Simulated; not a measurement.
Frontier orbitals of `C[O][Al]([CH3])[SiH3]`.

Total charge 0; spin multiplicity 1. The geometry is a stationary point of PBE0-D4/def2-TZVP. It is one conformer, not always the lowest. Basis def2-TZVPP.

```
             functional  HOMO (eV)  LUMO (eV)  gap (eV)
                    PBE      -6.05      -1.80      4.25
                   BLYP      -5.92      -1.66      4.26
                 r2SCAN      -6.30      -1.58      4.72
                 B97M-V      -6.39      -1.77      4.62
                   PBE0      -7.21      -1.05      6.16
                  B3LYP      -7.01      -1.23      5.78
                r2SCAN0      -7.38      -0.93      6.45
HSE06 (plane-wave form)      -6.82      -1.42      5.40
                LC-ωPBE      -9.78       0.99     10.77
                ωB97M-V      -9.25       0.58      9.83
```

From PBE to PBE0 the HOMO moves by −1.16 eV and the LUMO by +0.75 eV, and with ωB97M-V by −3.20 and +2.39 eV, so the gap grows from 4.24 to 9.83 eV with exact exchange. A positive LUMO is unbound and depends on the basis.

B3LYP here is the variant with VWN-RPA as its local correlation; programs differ in this. LC-ωPBE has ω = 0.4 bohr⁻¹.

Wall-clock times of runs on this molecule (14 atoms): LC-wPBE/def2-TZVPP single point, 3.5 s; B97M-V/def2-TZVPP single point, 9.5 s; wB97M-V/def2-TZVPP single point, 13 s; PBE0-D4/def2-TZVP vibrational analysis, 3.8 min. They ran on 4 threads of Intel Xeon Platinum 8259CL. The hosts were shared, and the program was a development build.
